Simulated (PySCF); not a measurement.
## ThH: frontier orbitals

ωB97X at R = 2.033 Å; PySCF, spin-free X2C with a Gaussian nucleus, basis sets Th ANO-RCC-VDZP, H ANO-RCC-VDZP. State: doublet, about 0.1 electrons in the 5f shell (Mulliken). Only the outer orbitals are listed, counted within each symmetry.

| spin | orbital | occ. | ε (eV) | on Th (%) | main shells (%) |
| --- | --- | --- | --- | --- | --- |
| α | 14σ | 1 | -50.99 | 100 | 100 Th s |
| α | 9π | 1 | -27.92 | 100 | 100 Th p |
| α | 15σ | 1 | -27.87 | 98 | 98 Th p |
| α | 9π | 1 | -27.73 | 100 | 100 Th p |
| α | 16σ | 1 | -9.96 | 52 | 48 H s, 25 Th d, 17 Th s |
| α | 17σ | 1 | -6.26 | 99 | 73 Th s, 21 Th d |
| α | 10π | 1 | -6.12 | 100 | 98 Th d |
| α | 5δ | 0 | 0.21 | 100 | 96 Th d |
| α | 5δ | 0 | 0.24 | 100 | 100 Th d |
| α | 10π | 0 | 0.32 | 100 | 92 Th d |
| β | 14σ | 1 | -50.79 | 101 | 101 Th s |
| β | 9π | 1 | -27.74 | 100 | 100 Th p |
| β | 15σ | 1 | -27.20 | 98 | 98 Th p |
| β | 9π | 1 | -27.18 | 100 | 100 Th p |
| β | 16σ | 1 | -9.83 | 50 | 50 H s, 24 Th d, 15 Th s |
| β | 17σ | 1 | -6.25 | 99 | 72 Th s, 23 Th d |
| β | 5δ | 0 | 0.32 | 100 | 86 Th d, 12 Th p |
| β | 5δ | 0 | 0.39 | 100 | 100 Th d |
| β | 10π | 0 | 0.44 | 100 | 82 Th d, 18 Th p |

Problem. Which are the highest filled and the lowest empty level, where do they sit, and how wide is the gap?

Solution. Highest filled α 10π at -6.12 eV (in %: 98 Th d); lowest empty α 5δ at 0.21 eV (in %: 96 Th d); the gap at ωB97X is 6.33 eV. An empty level above zero is unbound, and its energy depends on the basis.

```json
{
  "bond order (Mayer)": "1.03",
  "⟨S²⟩": "0.774",
  "charge on Th (Mulliken, basis-dependent)": "0.04",
  "charge on Th (Löwdin, basis-dependent)": "0.32",
  "dipole moment (positive dipole means Th(−)H(+))": "-1.69 D"
}
```

Shares are Mulliken populations and can fall outside 0 to 100 %.

Spin–orbit coupling is left out, which matters for elements this heavy, above all for dissociation energies. With d or f electrons several states lie close, and the lowest PBE0 determinant need not be the measured ground state.
